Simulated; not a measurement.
Results of a calculation; reference values are marked as such.
Species: Po49+. Configuration: [Ar] 3d10 4s2 4p5. Code: a radial shooting solver on a logarithmic mesh with Libxc functionals. Model: Dirac Kohn-Sham, PBE, spin-unpolarised, spherical densities, point nucleus; open shells are shared between the two j in proportion to 2j + 1.

Normalised radial functions P(r) = r R(r) (large component), r in bohr:

```
   r/bohr * 3d3/2, o 4p3/2 (the largest magnitude, 2.64, reaches the edge; | marks zero, & curves that meet)
 0.002218                             &
 0.003179                             &
 0.004557                             *o
 0.006479                             *o
 0.009287                             *  o
  0.01331                             |*  o
  0.01908                             | *    o
  0.02713                             |   *    o
  0.03889                             |       *o
  0.05574                             |    o        *
  0.07989                         o   |                     *
   0.1145                 o           |                          *
   0.1628                    o        |                       *
   0.2334                             |       o     *
   0.3345                             |    *               o
   0.4794                             |*            o
   0.6817                             *  o
   0.9771                             &
```

3d3/2: eigenvalue -5220.0 eV, 0 radial nodes, <r> = 0.149 bohr, 90 % of the charge inside 0.230 bohr. 4p3/2: eigenvalue -2778.0 eV, 2 radial nodes at r = 0.0700, 0.201 bohr, <r> = 0.350 bohr, 90 % of the charge inside 0.500 bohr.

The run behind this needed 0.13 s of wall time on one thread (processor not recorded).
